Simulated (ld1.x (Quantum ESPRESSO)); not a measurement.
# Plane-wave convergence, ultrasoft potential for lanthanum (La)

```json
{
 "Element": "lanthanum",
 "Generator": "ld1.x (Quantum ESPRESSO) 7.5",
 "Type": "ultrasoft",
 "Functional": "Wu–Cohen",
 "Relativity": "scalar-relativistic",
 "Frozen core": "[Kr] 4d10",
 "Valence charge": "11",
 "Reference configuration": "4f0 5s2 5p6 5d1 6s2 6p0",
 "Partial waves": "5s (bound): rcut 2.30, rcutus 2.65 bohr; 6s (bound): rcut 2.30, rcutus 2.65 bohr; 5p (bound): rcut 2.50, rcutus 3.35 bohr; 6p (bound, empty): rcut 2.50, rcutus 3.35 bohr; 5d (bound): rcut 3.85, rcutus 4.50 bohr; 5d channel at 0.6 Ry: rcut 3.85, rcutus 4.50 bohr; 4f (bound, empty): rcut 1.20, rcutus 1.55 bohr; 4f channel at 1.2 Ry: rcut 1.20, rcutus 1.55 bohr",
 "Local potential": "all-electron potential smoothed inside 3.55 bohr (lloc = -1)",
 "Core correction": "none",
 "Augmentation charge": "PSQ, inside the norm-conserving radii"
}
```

The pseudo-atom Hamiltonian at the reference potential is diagonalised in spherical Bessel functions j_l(qr) that vanish at 20 bohr, with q² up to the cutoff. All-electron valence levels (Ry): 5s -2.8619, 6s -0.2728, 5p -1.6452, 6p -0.0974, 5d -0.2276, 4f -0.3217.

**Question.** How do the lowest levels (Ry) of each channel move with the cutoff, and are there ghosts?

**Answer.**

```
cutoff (Ry)     s #1     s #2    s #3     p #1     p #2     d #1    d #2     f #1  Σ f·Δε (mRy)
          8  -2.8614  -0.2614  0.0053  -1.6449  -0.0783  -0.2276  0.0421   0.0908          25.5
         10  -2.8616  -0.2687  0.0041  -1.6450  -0.0909  -0.2276  0.0421   0.0908          10.2
         12  -2.8617  -0.2720  0.0035  -1.6451  -0.0966  -0.2276  0.0421   0.0907           2.6
         15  -2.8619  -0.2727  0.0034  -1.6452  -0.0970  -0.2276  0.0421   0.0906           0.5
         18  -2.8619  -0.2728  0.0034  -1.6452  -0.0972  -0.2276  0.0421   0.0904           0.3
         21  -2.8619  -0.2728  0.0034  -1.6452  -0.0973  -0.2276  0.0421   0.0900           0.2
        400  -2.8619  -0.2728  0.0034  -1.6452  -0.0974  -0.2276  0.0421  -0.3218           0.0
```

Result: no extra level below or beside the all-electron valence levels (s, p, d, f tested); 10 mRy is reached at 12 Ry and 1 mRy at 15 Ry.

The cutoffs count occupied waves only; the empty 4f level needs 50 Ry at the loose tolerance. Test run stopped at test 4 of 7 (negative rho), 1 before it not solved.

Timing: the run behind this took 1.9 s of wall time on one thread (processor not recorded).
